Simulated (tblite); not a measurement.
Isomers of C3H9NOSi2. Calculated harmonic vibrations of the isolated species, GFN2-xTB (tblite), most abundant isotopes, no scaling. Against measured fundamentals such values can be off by several per cent, at times by over 20. Modes of hydrogen on silicon can be 10 to 20 % off. One conformer each.

Electronic energies: GFN2-xTB at the same geometries; isomer energies are rough at this level and their order can be wrong.

```
                SMILES  electronic energy, lowest = 0 (kcal/mol)
  C=N[Si@H]1CC[SiH2]O1                                       0.0
NC(=O)C1[SiH2]C[SiH2]1                                      63.1
   O=CN[SiH]1C[SiH2]C1                                      55.0
```

How do GFN2-xTB zero-point energies change the relative energies?

| SMILES | ZPE (kcal/mol) | of it from modes above 1550 cm⁻¹ | electronic (kcal/mol) | with ZPE, lowest = 0 (kcal/mol) | lowest mode (cm⁻¹) | rings |
| --- | --- | --- | --- | --- | --- | --- |
| C=N[Si@H]1CC[SiH2]O1 | 71.8 | 37.7 | 0.0 | 0.0 | 66 | 1 |
| O=CN[SiH]1C[SiH2]C1 | 70.8 | 38.4 | 55.0 | 54.0 | 44 | 1 |
| NC(=O)C1[SiH2]C[SiH2]1 | 69.2 | 38.3 | 63.1 | 60.5 | 9 | 1 |

The zero-point energies span 2.6 kcal/mol, from `NC(=O)C1[SiH2]C[SiH2]1` to `C=N[Si@H]1CC[SiH2]O1`. The order is unchanged.

Time and hardware: 3 timed runs behind this (GFN2-xTB harmonic vibrations; inputs of 16 atoms) took 0.62 to 0.99 s of wall time each, on one thread of Arm Neoverse N1 or Arm Neoverse V1. The hosts were shared with other jobs, which can slow a run.
